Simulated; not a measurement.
Reaction (redistribution): `B[Si](Cl)(Cl)Cl` + `CBN(C)C` → `C[Si](Cl)(Cl)Cl` + `BN(C)BC`

Program: an electronic-structure code. Geometries: PBE0-D4/def2-TZVP. ΔE: electronic, gas phase. CCSD(T)/CBS adds triple-zeta CCSD(T) − MP2 to the extrapolated MP2 energy (def2 sets, frozen cores). Functionals use def2-TZVPP. B3LYP here is the variant with VWN-RPA as its local correlation; programs differ in this. One conformer a species, not always the lowest.

```
             level  ΔE (eV)  difference from CCSD(T)/CBS
            PBE-D4    -2.00                         0.13
         r2SCAN-D4    -2.13                         0.00
           PBE0-D4    -2.06                         0.07
          B3LYP-D4    -2.09                         0.04
           ωB97X-V    -2.09                         0.04
           ωB97M-V    -2.19                        -0.06
               PBE    -1.99                         0.14
              PBE0    -2.06                         0.07
     HF/def2-TZVPP    -2.13                         0.00
    MP2/def2-TZVPP    -2.22                        -0.09
CCSD(T)/def2-TZVPP    -2.11                         0.02
     HF/def2-QZVPP    -2.14                        -0.01
SCS-MP2/def2-QZVPP    -2.17                        -0.04
      HF/CBS(def2)    -2.14                        -0.01
     MP2/CBS(def2)    -2.25                        -0.12
    CCSD/CBS(def2)    -2.13                         0.00
       CCSD(T)/CBS    -2.13                            0
```

Largest T1 diagnostic among the species: 0.012.

From PBE to PBE0 (25 % exact exchange), in def2-TZVPP and without D4, ΔE moves by −0.07 eV.

CCSD(T)/CBS has its own doubt, a few kJ/mol and more with outer-core shells, so smaller differences from it don't rank the levels.

Wall times of runs on species here (7 to 15 atoms): PBE-D4/def2-TZVPP single point (4 runs), 1.5 to 5.5 s each on 2 to 4 threads; PBE0-D4/def2-TZVP vibrational analysis (3 runs), 64 s to 2.1 min each on 2 to 4 threads, plus one NVIDIA H100 GPU for one of the runs. They ran on Arm Neoverse V1 or Intel Xeon Platinum 8581C (where recorded). Some hosts and some GPUs were shared, so the times are rough. The program was a development build.
